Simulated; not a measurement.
Candidate structures and what became of them. B(Me)3, drawn as CB(C)C. Multiplicity 1 throughout.

Start A:

```xyz
13

B     -0.0127    -0.0054    -0.0048
C      1.5051    -0.1587    -0.4075
H      1.8867    -1.1594    -0.2122
H      2.1033     0.5136     0.2093
H      1.7188     0.0889    -1.4447
C     -0.5483    -0.6655     1.3250
H     -0.0021    -0.2495     2.1725
H     -0.3668    -1.7384     1.3544
H     -1.6058    -0.4960     1.5125
C     -0.9954     0.7981    -0.9422
H     -1.8330     0.2157    -1.3192
H     -0.4510     1.1816    -1.8056
H     -1.3987     1.6749    -0.4373
```
Charge 0, spin multiplicity 1.

Calculation: PBE0/def2-TZVP, restricted as run.

```tsv
	start	first stationary point	final structure	point group; torsions C2-B1-C6-H7, C2-B1-C10-H11 (°)	ΔE (kcal/mol)
A	torsions set: C2-B1-C6-H7 = 60 deg, C2-B1-C10-H11 = 120 deg	minimum	same bonds	C1; 46, 111	0.0
B	torsions set: C2-B1-C6-H7 = 90 deg, C2-B1-C10-H11 = 60 deg	minimum	same bonds	C1; 108, 79	0.0
C	torsions set: C2-B1-C6-H7 = 180 deg, C2-B1-C10-H11 = 0 deg	minimum	same bonds	C1; 171, -10	0.0
D	reference geometry (rough xTB geometry)	minimum	same bonds	C1; -109, -173	0.0
E	torsions set: C2-B1-C6-H7 = 0 deg, C2-B1-C10-H11 = -60 deg	minimum	same bonds	C1; 12, -44	0.0
F	flat 2D drawing taken as the geometry	minimum	same bonds	C1; 108, 79	0.0
```

ΔE is the electronic energy of the final structure above the lowest one found. Bonds are judged by distance (1.2 times the sum of covalent radii, 1.32 for bridging hydrogen, 1.5 where pieces are held stiffly; atoms across a flat four-ring of two O, N, S or halogen bridges, and doubly bridged s-block atoms, are not joined). These are local relaxations, not a global search.
F: The run left the plane of its flat start without a push: numerical noise or an electronic solution of lower symmetry broke it.
